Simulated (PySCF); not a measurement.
# Worked example for `C[Si](C)(C)C#P` (C4H9PSi): ionisation energy to the radical cation

Energies: ωB97X-D3(BJ)/ma-def2-TZVP (PySCF, density fitting, integration grid level 2) on PBE0-D3(BJ)/def2-SVP structures. The prefix ma- adds one diffuse s and one diffuse p function on all atoms but H. Zero-point energies come from unscaled PBE0-D3(BJ)/def2-SVP harmonic frequencies.

```csv
state,structure,E / Eh
parent,parent,-788.897625
radical cation,parent,-788.538267
radical cation,radical cation,-788.546735
parent,radical cation,-788.866505
```

Zero-point energy of the radical cation less that of the parent: -0.062 eV. 1 Eh = 27.2114 eV.

Question: Work out the vertical and adiabatic ionisation energy.

Answer: Vertical: (-788.538267) − (-788.897625) = 0.359358 Eh = 9.78 eV. Adiabatic: 0.350890 Eh = 9.548 eV, and 9.49 eV with zero-point energy.

Question: And the inner reorganisation energy of self-exchange?

Answer: The radical cation relaxes by 230.4 meV and the parent by 846.8 meV, so λ = 1077 meV.

Note: C1 and C3 are equivalent in the parent, but the relaxed radical cation is symmetry-broken (C3v to Cs), as a Jahn-Teller-type distortion or an artefact of the method; its spin populations, distances and adiabatic value belong to that structure.

Timing: 5 timed runs behind this (inputs of 15 atoms) took 20 s to 27 min of wall time each (median 43 s), on one thread of Arm Neoverse V2. The hosts were shared, so the times are rough.
